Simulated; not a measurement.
Coulomb parameter of the 6d shell of the hassium ion Hs3+ in the model configuration [Rn] 5f14 6d4 7s1, as a second difference U = [E(n + 0.25) + E(n - 0.25) - 2 E(n)] / (0.25)^2 with all orbitals relaxed. "Bare": the charge of the atom changes with n. "Screened": the 7s shell takes up the change at fixed total charge, which measures U(6d,6d) + U(7s,7s) - 2 U(6d,7s). All-electron calculation, scalar-relativistic Kohn-Sham, PBE, spin-unpolarised, spherical densities, finite nucleus; Fermi nuclear charge, rms radius 5.97 fm (estimated from 0.836 A^(1/3) + 0.57 fm). Program: a radial shooting solver on a logarithmic mesh with Libxc functionals.

| case | configuration | E - E(n) (eV) |
|---|---|---|
| start | [Rn] 5f14 6d4 7s1 | 0.000 |
| bare +0.25 | [Rn] 5f14 6d4.25 7s1 | -8.150 |
| bare -0.25 | [Rn] 5f14 6d3.75 7s1 | 8.865 |
| screened +0.25 | [Rn] 5f14 6d4.25 7s0.75 | -0.143 |
| screened -0.25 | [Rn] 5f14 6d3.75 7s1.25 | 0.173 |

U(bare) = 11.444 eV, U(screened by 7s) = 0.490 eV, against the Slater integral F0(6d,6d) = 13.605 eV with frozen orbitals.

Cost: 5 timed runs behind this took 0.2 s of wall time each, on one thread (processor not recorded).
